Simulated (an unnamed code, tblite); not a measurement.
Cost and result up the ladder for RuCp(C5H4SiH3) (C10H12RuSi) (24 atoms). Total charge 0; singlet. Geometry: r2SCAN-D4/def2-SVP.

```xyz
24

Ru   -0.337    0.366    0.137
C    -1.721    0.727    1.778
C    -0.915   -0.421    2.084
C    -1.161   -1.416    1.079
C    -2.119   -0.884    0.150
C    -2.466    0.441    0.583
H    -1.769    1.651    2.357
H    -0.242   -0.524    2.937
H    -0.708   -2.408    1.034
H    -2.521   -1.401   -0.723
H    -3.178    1.109    0.095
C     1.496   -0.083   -0.939
Si    2.148   -1.828   -0.982
C     0.531    0.502   -1.843
C     0.213    1.824   -1.386
C     0.972    2.075   -0.196
C     1.759    0.909    0.081
H     2.437   -2.286    0.411
H     3.413   -1.946   -1.775
H     1.130   -2.729   -1.603
H     0.114    0.019   -2.729
H    -0.481    2.517   -1.863
H     0.959    2.994    0.392
H     2.445    0.791    0.922
```

The unnamed code on 2 threads of AMD EPYC 7R13 on a shared host and a share (18 GiB) of an NVIDIA H100 80GB HBM3; xTB runs through tblite. Times are rough, summed over both states, and most runs start from the orbitals of an earlier one. ωB97M-V/def2-TZVP serves as the yardstick here, not as an exact answer. The other state is a triplet at its own geometry.

In the def2 sets Ru takes a core potential; there is no spin–orbit coupling. The xTB rows come from tblite. Correlated methods freeze 15 core orbitals; core or outer-core shells of Ru are correlated, in sets that lack core-valence functions. Single mean-field runs in def2-TZVP are fitted with def2-universal-jkfit.

xTB has no spin-polarisation term.

| level | functions | triplet − singlet (eV) | difference from ωB97M-V/def2-TZVP (eV) |
| --- | --- | --- | --- |
| B97M-V/def2-TZVP | 459 | 2.61 | -0.01 |
| GFN2-xTB | 70 | 1.61 | -1.00 |
| ωB97X-V/def2-TZVP | 459 | 2.69 | 0.07 |
| PBE0-D4/def2-TZVP (with forces) | 459 | 2.62 | 0.00 |
| r2SCAN-D4/def2-TZVP (with forces) | 459 | 2.57 | -0.05 |
| PBE-D4/def2-TZVP | 459 | 2.66 | 0.04 |
| MP2/def2-TZVP | 459 | 3.77 | 1.15 |
| ωB97M-V/def2-TZVP | 459 | 2.62 | 0.00 |
| RPA@PBE/def2-TZVP | 459 | 2.71 | 0.09 |
| GFN1-xTB | 82 | 1.93 | -0.69 |

Question: Estimate how long each takes.

Answer: PBE-D4/def2-TZVP 19 s; r2SCAN-D4/def2-TZVP (with forces) 21 s; MP2/def2-TZVP 21 s; PBE0-D4/def2-TZVP (with forces) 21 s; ωB97M-V/def2-TZVP 21 s; ωB97X-V/def2-TZVP 22 s; B97M-V/def2-TZVP 29 s; RPA@PBE/def2-TZVP 31 s. On shared hardware such times vary by a factor of up to 3.
